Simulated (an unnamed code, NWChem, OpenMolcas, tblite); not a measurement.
**CH2BCl2F (SMILES FB(Cl)CCl): methods side by side**

CH2BCl2F has 7 atoms, charge 0, and is taken as a singlet. As SMILES, `FB(Cl)CCl`. The shape is that of a PBE0-D4/def2-TZVP optimisation. This is one conformer, not always the lowest.

```xyz
7

F     1.4494   -0.7682    1.0187
B     0.3549   -0.7469    0.2901
Cl   -0.2485   -2.2637   -0.3335
C    -0.3567    0.6161   -0.0212
Cl    0.4847    1.2038   -1.4934
H    -0.2096    1.3643    0.7569
H    -1.4130    0.5266   -0.2633
```

Quantity: the HOMO–LUMO gap, in eV. The values are calculated.

| level | kind | program | value (eV) | CPU time |
| --- | --- | --- | --- | --- |
| IPEA1-xTB | semi-empirical | tblite | 5.49 | – |
| HF/6-31G* (spherical functions) | Hartree–Fock | NWChem | 14.87 | – |
| SVWN5/6-31G* (spherical functions) | LDA | unnamed code | 4.85 | 4.1 s |
| revPBE/6-31G* (spherical functions) | GGA | OpenMolcas | 5.06 | – |
| r2SCAN/6-31G* (spherical functions) | meta-GGA | OpenMolcas | 5.61 | – |
| B3LYP/6-31G* (spherical functions) | global hybrid | NWChem | 6.97 | – |
| M06-2X/6-31G* (spherical functions) | hybrid meta-GGA | OpenMolcas | 9.79 | – |
| CAM-B3LYP/6-31G* (spherical functions) | range-separated hybrid | unnamed code | 10.05 | 10 s |
| PBE-QIDH/6-31G* (spherical functions) | double hybrid | unnamed code | 11.82 | 12 s |

The values span 4.85 to 14.87 eV. Orbital gaps aren't excitation energies, and those of double hybrids come from the SCF part alone; they tend to grow with the share of exact exchange. Times are those of the runs behind each value, whatever else they computed, on shared processors of several kinds: orders of magnitude only.

Hardware used for the timed runs behind this: one thread of various Arm Neoverse and Intel Xeon processors. The hosts were shared with other jobs. The unnamed code was a development build.
